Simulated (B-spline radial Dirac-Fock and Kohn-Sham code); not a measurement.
**Ra⁵³⁺: scattering cross sections and density moments**

System: Ra⁵³⁺, configuration [Ar] 3d10 4s2 4p5.

Calculated with an atomic code on a B-spline grid, using relativistic Hartree-Fock (Dirac-Fock) wave functions, averaged over the configuration.

- Sum of ⟨r⟩: 5.387 bohr
- Sum of ⟨r²⟩: 1.299 bohr²
- Sum of ⟨1/r⟩: 620.51 per bohr
- Langevin diamagnetic susceptibility: -1.03 × 10⁻⁶ cm³/mol
- Lamb shielding (α²/3)Σ⟨1/r⟩: 11010 ppm

Coherent scattering is the Thomson cross section weighted by f₀², without anomalous dispersion; incoherent scattering is Klein-Nishina weighted by S. The Lamb formula is the non-relativistic shielding expression. Electron correlation is left out. A dash stands where the photon energy is too low for the impulse approximation behind that column.

```
hν (keV)  coherent (b)  incoherent (b)  incoherent per electron (b)
       2         809.2               –                            –
  8.0478         730.8               –                            –
      10         692.2               –                            –
 17.4793         532.7           3.649                        0.104
      30         335.1           6.366                        0.182
      50         180.5           9.003                        0.257
     500         3.910           9.509                        0.272
    1000         1.041           7.204                        0.206
```

Incoherent scattering overtakes coherent scattering between 50 and 500 keV.
